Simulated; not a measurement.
# Nudged elastic band run: CH6BFO2

Input file:

```yaml
crystal:
  periodic: [false, false, false]
  atoms:
    - { symbol: B, position_ang: [0.031574, -0.421734, -0.190728] }
    - { symbol: F, position_ang: [-0.051181, -0.774752, 1.100134] }
    - { symbol: C, position_ang: [1.441376, -0.222122, -0.858834] }
    - { symbol: H, position_ang: [1.880407, -1.189777, -1.095818] }
    - { symbol: H, position_ang: [1.372639, 0.341473, -1.782304] }
    - { symbol: H, position_ang: [2.131768, 0.282516, -0.189954] }
    - { symbol: O, position_ang: [-1.109769, -0.353633, -0.898359] }
    - { symbol: H, position_ang: [-1.883769, -0.47716, -0.365445] }
    - { symbol: O, position_ang: [-0.163283, 2.054945, 1.243222] }
    - { symbol: H, position_ang: [0.493714, 2.736214, 1.287419] }
    - { symbol: H, position_ang: [0.010124, 1.473832, 1.971768] }
basis:
  gaussian: { orbitals: "6-31G*" }
hamiltonian:
  xc: hf
neb:
  order_check: false
  images: 5
  f_tol: 0.03
  max_iterations: 60
  final_atoms:
    - { symbol: B, position_ang: [0.26119087, 0.09912427, -0.1421169] }
    - { symbol: F, position_ang: [-1.49755572, 1.53110069, 2.92720334] }
    - { symbol: C, position_ang: [1.47201127, 0.00023379, -1.16770524] }
    - { symbol: H, position_ang: [1.49255825, -0.94178862, -1.70830649] }
    - { symbol: H, position_ang: [1.39240729, 0.79217529, -1.91149907] }
    - { symbol: H, position_ang: [2.4377339, 0.11945663, -0.68335562] }
    - { symbol: O, position_ang: [-0.88477341, -0.60501626, -0.25607873] }
    - { symbol: H, position_ang: [-0.91329255, -1.19495486, -0.99360163] }
    - { symbol: O, position_ang: [0.29486313, 0.95154214, 0.92820806] }
    - { symbol: H, position_ang: [1.09362305, 1.44994282, 1.01796436] }
    - { symbol: H, position_ang: [-0.99516608, 1.24798612, 2.21038892] }
  initial_path:
    images:
      - { positions_ang: [[0.031574, -0.421734, -0.190728], [-0.051181, -0.774752, 1.100134], [1.441376, -0.222122, -0.858834], [1.880407, -1.189777, -1.095818], [1.372639, 0.341473, -1.782304], [2.131768, 0.282516, -0.189954], [-1.109769, -0.353633, -0.898359], [-1.883769, -0.47716, -0.365445], [-0.163283, 2.054945, 1.243222], [0.493714, 2.736214, 1.287419], [0.010124, 1.473832, 1.971768]] }
      - { positions_ang: [[0.01861981, -0.27813044, -0.1275799], [-0.04805272, -0.50126744, 1.28940866], [1.42561929, -0.1623355, -0.82973575], [1.82049765, -1.15994491, -1.03463726], [1.3453188, 0.3766162, -1.77562439], [2.14272232, 0.35133537, -0.18503885], [-1.14423677, -0.22780933, -0.8428582], [-1.83859609, -0.58651032, -0.41567436], [-0.07586026, 1.91633649, 0.99701242], [0.48881499, 2.38340246, 1.33815355], [0.01875296, 1.33810942, 1.80767509]] }
      - { positions_ang: [[0.00566561, -0.13452689, -0.0644318], [-0.04492444, -0.22778288, 1.47868333], [1.40986259, -0.10254899, -0.8006375], [1.76058831, -1.13011282, -0.97345652], [1.3179986, 0.4117594, -1.76894478], [2.15367664, 0.42015474, -0.18012369], [-1.17870454, -0.10198567, -0.78735741], [-1.79342317, -0.69586064, -0.46590373], [0.01156249, 1.77772799, 0.75080283], [0.48391599, 2.03059092, 1.3888881], [0.02738193, 1.20238684, 1.64358218]] }
      - { positions_ang: [[-0.00728858, 0.00907667, -0.00128371], [-0.04179616, 0.04570168, 1.66795799], [1.39410588, -0.04276249, -0.77153925], [1.70067896, -1.10028072, -0.91227578], [1.29067839, 0.44690261, -1.76226518], [2.16463096, 0.48897411, -0.17520854], [-1.2131723, 0.023838, -0.73185661], [-1.74825026, -0.80521096, -0.51613309], [0.09898523, 1.63911948, 0.50459325], [0.47901698, 1.67777938, 1.43962265], [0.03601089, 1.06666426, 1.47948927]] }
      - { positions_ang: [[0.08220457, 0.03909253, -0.0482281], [-0.52704934, 0.54083468, 2.08770644], [1.42007435, -0.02843039, -0.90359458], [1.63130539, -1.04745002, -1.17761935], [1.32458803, 0.5619935, -1.81200981], [2.25566527, 0.36580161, -0.3445909], [-1.103706, -0.18578009, -0.57326398], [-1.46993102, -0.9351256, -0.67528927], [0.16427786, 1.40992703, 0.64579819], [0.68388567, 1.60183386, 1.29906988], [-0.30771477, 1.12710488, 1.72312249]] }
      - { positions_ang: [[0.17169772, 0.0691084, -0.0951725], [-1.01230253, 1.03596769, 2.50745489], [1.44604281, -0.0140983, -1.03564991], [1.56193182, -0.99461932, -1.44296292], [1.35849766, 0.67708439, -1.86175444], [2.34669959, 0.24262912, -0.51397326], [-0.99423971, -0.39539817, -0.41467136], [-1.19161178, -1.06504023, -0.83444545], [0.2295705, 1.18073459, 0.78700312], [0.88875436, 1.52588834, 1.15851712], [-0.65144042, 1.1875455, 1.96675571]] }
      - { positions_ang: [[0.26119087, 0.09912427, -0.1421169], [-1.49755572, 1.53110069, 2.92720334], [1.47201127, 0.00023379, -1.16770524], [1.49255825, -0.94178862, -1.70830649], [1.39240729, 0.79217529, -1.91149907], [2.4377339, 0.11945663, -0.68335562], [-0.88477341, -0.60501626, -0.25607873], [-0.91329255, -1.19495486, -0.99360163], [0.29486313, 0.95154214, 0.92820806], [1.09362305, 1.44994282, 1.01796436], [-0.99516608, 1.24798612, 2.21038892]] }
```

Command:

```bash
$ dft run input.yaml --threads 1 --pin off --max-ram 2048MiB --backend cpu --events-out ev --progress --plain --runs-dir out
```

Output, in part (warnings, iteration lines, the closing report on the highest movable image, with atoms numbered from 0):

```
NEB end point (image 0): max|allowed force component| = 2.472e-2 eV/Å (the criterion of neb.relax_end_points is 1.000e-2)
NEB end point (image 6): max|allowed force component| = 9.998e-3 eV/Å (the criterion of neb.relax_end_points is 1.000e-2)
NEB iter   1: max|band force component| = 3.581e1 eV/Å  barrier→ = 8.4738 eV  barrier← = 8.1227 eV  Δτ_max = 0.2000 Å  (227 SCF iters)
NEB iter   2: max|band force component| = 4.175e0 eV/Å  barrier→ = 4.5957 eV  barrier← = 4.2445 eV  Δτ_max = 0.2000 Å  (175 SCF iters)
NEB iter   3: max|band force component| = 3.038e0 eV/Å  barrier→ = 3.5285 eV  barrier← = 3.1774 eV  Δτ_max = 0.2000 Å  (153 SCF iters)
NEB iter   4: max|band force component| = 2.461e0 eV/Å  barrier→ = 2.1935 eV  barrier← = 1.8423 eV  Δτ_max = 0.1846 Å  (157 SCF iters)
NEB iter   5: max|band force component| = 1.979e0 eV/Å  barrier→ = 1.5004 eV  barrier← = 1.1492 eV  Δτ_max = 0.1977 Å  (161 SCF iters)
NEB iter   6: max|band force component| = 1.650e0 eV/Å  barrier→ = 1.1263 eV  barrier← = 0.7751 eV  Δτ_max = 0.2000 Å  (154 SCF iters)
NEB iter   7: max|band force component| = 1.375e0 eV/Å  barrier→ = 1.1464 eV  barrier← = 0.7952 eV  Δτ_max = 0.1813 Å  (153 SCF iters)
NEB iter   8: max|band force component| = 9.504e-1 eV/Å  barrier→ = 0.9981 eV  barrier← = 0.6469 eV  Δτ_max = 0.1942 Å  (155 SCF iters)
NEB iter   9: max|band force component| = 2.451e0 eV/Å  barrier→ = 0.9018 eV  barrier← = 0.5507 eV  Δτ_max = 0.0993 Å  (153 SCF iters)
NEB iter  10: max|band force component| = 7.043e-1 eV/Å  barrier→ = 0.9392 eV  barrier← = 0.5880 eV  Δτ_max = 0.1992 Å  (147 SCF iters)
NEB iter  11: max|band force component| = 1.801e0 eV/Å  barrier→ = 0.9084 eV  barrier← = 0.5572 eV  Δτ_max = 0.0989 Å  (156 SCF iters)
NEB iter  12: max|band force component| = 1.071e0 eV/Å  barrier→ = 0.8853 eV  barrier← = 0.5341 eV  CI = image 2  Δτ_max = 0.1975 Å  (149 SCF iters)
NEB iter  13: max|band force component| = 1.778e0 eV/Å  barrier→ = 1.0947 eV  barrier← = 0.7436 eV  CI = image 2  Δτ_max = 0.1988 Å  (142 SCF iters)
NEB iter  14: max|band force component| = 1.774e0 eV/Å  barrier→ = 1.4890 eV  barrier← = 1.1378 eV  CI = image 2  Δτ_max = 0.2000 Å  (150 SCF iters)
NEB iter  15: max|band force component| = 2.019e0 eV/Å  barrier→ = 1.9987 eV  barrier← = 1.6476 eV  CI = image 2  Δτ_max = 0.1030 Å  (150 SCF iters)
NEB iter  16: max|band force component| = 2.914e0 eV/Å  barrier→ = 2.2180 eV  barrier← = 1.8668 eV  CI = image 2  Δτ_max = 0.0503 Å  (148 SCF iters)
NEB iter  17: max|band force component| = 2.374e0 eV/Å  barrier→ = 2.1259 eV  barrier← = 1.7747 eV  CI = image 2  Δτ_max = 0.1001 Å  (148 SCF iters)
NEB iter  18: max|band force component| = 7.280e-1 eV/Å  barrier→ = 1.9767 eV  barrier← = 1.6255 eV  CI = image 2  Δτ_max = 0.1999 Å  (157 SCF iters)
NEB iter  19: max|band force component| = 7.405e-1 eV/Å  barrier→ = 1.9370 eV  barrier← = 1.5858 eV  CI = image 2  Δτ_max = 0.0991 Å  (154 SCF iters)
NEB iter  20: max|band force component| = 7.550e-1 eV/Å  barrier→ = 1.9095 eV  barrier← = 1.5583 eV  CI = image 2  Δτ_max = 0.0502 Å  (154 SCF iters)
NEB iter  21: max|band force component| = 2.619e-1 eV/Å  barrier→ = 1.8962 eV  barrier← = 1.5451 eV  CI = image 2  Δτ_max = 0.0998 Å  (155 SCF iters)
NEB iter  22: max|band force component| = 5.724e-1 eV/Å  barrier→ = 1.8688 eV  barrier← = 1.5177 eV  CI = image 2  Δτ_max = 0.0500 Å  (148 SCF iters)
NEB iter  23: max|band force component| = 2.265e-1 eV/Å  barrier→ = 1.8556 eV  barrier← = 1.5044 eV  CI = image 2  Δτ_max = 0.1006 Å  (150 SCF iters)
NEB iter  24: max|band force component| = 2.416e-1 eV/Å  barrier→ = 1.8303 eV  barrier← = 1.4791 eV  CI = image 2  Δτ_max = 0.1002 Å  (147 SCF iters)
NEB iter  25: max|band force component| = 2.273e-1 eV/Å  barrier→ = 1.8090 eV  barrier← = 1.4578 eV  CI = image 2  Δτ_max = 0.0999 Å  (148 SCF iters)
NEB iter  26: max|band force component| = 2.957e-1 eV/Å  barrier→ = 1.7935 eV  barrier← = 1.4423 eV  CI = image 2  Δτ_max = 0.0501 Å  (155 SCF iters)
NEB iter  27: max|band force component| = 3.752e-1 eV/Å  barrier→ = 1.7867 eV  barrier← = 1.4355 eV  CI = image 2  Δτ_max = 0.0251 Å  (148 SCF iters)
NEB iter  28: max|band force component| = 2.029e-1 eV/Å  barrier→ = 1.7829 eV  barrier← = 1.4317 eV  CI = image 2  Δτ_max = 0.0502 Å  (150 SCF iters)
NEB iter  29: max|band force component| = 3.007e-1 eV/Å  barrier→ = 1.7773 eV  barrier← = 1.4262 eV  CI = image 2  Δτ_max = 0.0250 Å  (149 SCF iters)
NEB iter  30: max|band force component| = 9.929e-2 eV/Å  barrier→ = 1.7757 eV  barrier← = 1.4245 eV  CI = image 2  Δτ_max = 0.0501 Å  (144 SCF iters)
NEB iter  31: max|band force component| = 8.076e-2 eV/Å  barrier→ = 1.7750 eV  barrier← = 1.4239 eV  CI = image 2  Δτ_max = 0.0404 Å  (135 SCF iters)
NEB iter  32: max|band force component| = 3.519e-2 eV/Å  barrier→ = 1.7746 eV  barrier← = 1.4234 eV  CI = image 2  Δτ_max = 0.0338 Å  (132 SCF iters)
NEB iter  33: max|band force component| = 1.998e-2 eV/Å  barrier→ = 1.7744 eV  barrier← = 1.4233 eV  CI = image 2  Δτ_max = 0.0000 Å  (301 SCF iters)
Total energy: -8578.75187390 eV, -315.2633164790 hartree
Atom 0 at    -0.059175     0.320176     0.060000 Å, force    -0.014255    -0.003477    -0.002802 eV/Å
Atom 1 at     0.033325    -0.293706     1.662581 Å, force     0.003765     0.005133     0.002361 eV/Å
Atom 2 at     1.300400    -0.062764    -0.665245 Å, force     0.002705     0.000958     0.000274 eV/Å
Atom 3 at     1.338829    -1.124816    -0.894069 Å, force    -0.000027    -0.001222    -0.000081 eV/Å
Atom 4 at     1.397017     0.470660    -1.609218 Å, force     0.000708     0.000034    -0.001155 eV/Å
Atom 5 at     2.178757     0.160023    -0.065182 Å, force    -0.000123    -0.001180    -0.000253 eV/Å
Atom 6 at    -1.294143     0.034242    -0.443606 Å, force     0.000698     0.005045     0.003144 eV/Å
Atom 7 at    -1.312145    -0.740806    -0.983940 Å, force     0.009130    -0.000261    -0.001302 eV/Å
Atom 8 at    -0.094488     1.652288     0.793142 Å, force    -0.013906     0.003170     0.011082 eV/Å
Atom 9 at     0.699039     2.165473     0.701500 Å, force     0.007457    -0.009516    -0.002037 eV/Å
Atom 10 at    -0.033816     0.869033     1.665140 Å, force     0.003848     0.001315    -0.009233 eV/Å
Dipole moment:     0.464899     0.207422    -0.219024 e Å
```

It converged. Neighbouring images differ by up to 1.7 eV, so the band resolves the path poorly. A vibrational analysis at the climbing image gives one clearly imaginary mode, 1448i cm⁻¹: a first-order saddle point. The orbitals stay closed-shell, which can raise the energy where a bond breaks towards radicals; this wasn't checked here.

Final band (atoms are numbered from 1 in the order of the input):

| image | path coordinate (Å) | energy (eV) | B1–F2 (Å) | O9–H11 (Å) | B1–O9 (Å) |
| --- | --- | --- | --- | --- | --- |
| 0 | 0.00 | 0.00 | 1.34 | 0.95 | 2.87 |
| 1 | 1.54 | 0.07 | 1.34 | 0.95 | 2.59 |
| 2 | 3.09 | 1.77 | 1.72 | 1.17 | 1.52 |
| 3 | 4.27 | 0.42 | 2.84 | 1.90 | 1.37 |
| 4 | 5.45 | 0.38 | 3.34 | 1.87 | 1.37 |
| 5 | 6.63 | 0.36 | 3.71 | 1.84 | 1.37 |
| 6 | 7.82 | 0.35 | 3.82 | 1.84 | 1.37 |

Time of the run: 3.5 min on 1 thread of Arm Neoverse V2, on a shared host, peak memory 0.16 GiB.
